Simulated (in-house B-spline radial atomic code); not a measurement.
**Ionising the francium ion Fr⁹⁺ with different functionals**

Computed with a radial B-spline atomic code at the basis-set limit: scalar-relativistic (spin-free X2C) Hamiltonian, Fermi nucleus of rms radius 5.6951 fm, spin-polarised at highest spin, spherical fractional occupations for the functionals, and exact exchange of hybrids averaged over the configuration. The ionisation energy is the difference of two self-consistent energies, [Xe] 4f14 5d10 → [Xe] 4f14 5d9, without Breit or QED terms; ε is the level of the shell that loses the electron (its least bound occupied spin orbital). There is no spin-orbit coupling in this Hamiltonian.

```json
{"method": "PBE0", "rung": "global hybrid", "ΔSCF (eV)": "181.99", "-ε(5d) (eV)": "174.37"}
{"method": "B3LYP", "rung": "global hybrid", "ΔSCF (eV)": "181.86", "-ε(5d) (eV)": "173.65"}
{"method": "TPSSh", "rung": "global hybrid", "ΔSCF (eV)": "?", "-ε(5d) (eV)": "?"}
{"method": "BHandHLYP", "rung": "global hybrid", "ΔSCF (eV)": "181.94", "-ε(5d) (eV)": "177.23"}
{"method": "r2SCAN0", "rung": "global hybrid", "ΔSCF (eV)": "182.49", "-ε(5d) (eV)": "174.96"}
{"method": "B97-1", "rung": "global hybrid", "ΔSCF (eV)": "?", "-ε(5d) (eV)": "?"}
{"method": "HSE06", "rung": "range-separated hybrid", "ΔSCF (eV)": "181.93", "-ε(5d) (eV)": "173.90"}
{"method": "wB97X", "rung": "range-separated hybrid", "ΔSCF (eV)": "181.70", "-ε(5d) (eV)": "176.63"}
{"method": "CAM-B3LYP", "rung": "range-separated hybrid", "ΔSCF (eV)": "181.78", "-ε(5d) (eV)": "175.61"}
{"method": "LC-wPBE", "rung": "range-separated hybrid", "ΔSCF (eV)": "181.70", "-ε(5d) (eV)": "176.67"}
```

(1) What does TPSSh give?

(2) What does B97-1 give?

(3) Among the functionals, which spreads more, the ΔSCF values or the orbital energies?

(4) How do they compare with the NIST value?

Results:

(1) ΔSCF 181.92 eV, and -ε(5d) = 172.57 eV.

(2) ΔSCF 181.92 eV, and -ε(5d) = 173.81 eV.

(3) The orbital energies: ΔSCF values span about 0.79 eV and the orbital energies 4.66 eV; here energy differences depend much less on the functional than eigenvalues do.

(4) NIST lists 179 eV ± 2.2 (tabulated theory, ground level to ground level). Errors run from +2.70 to +3.49 eV; all lie within about twice that uncertainty, so the table can't rank the methods.

Cost: 10 timed runs behind this needed 0.62 to 2.7 s of wall time each (median 0.87 s), on one thread (processor not recorded).
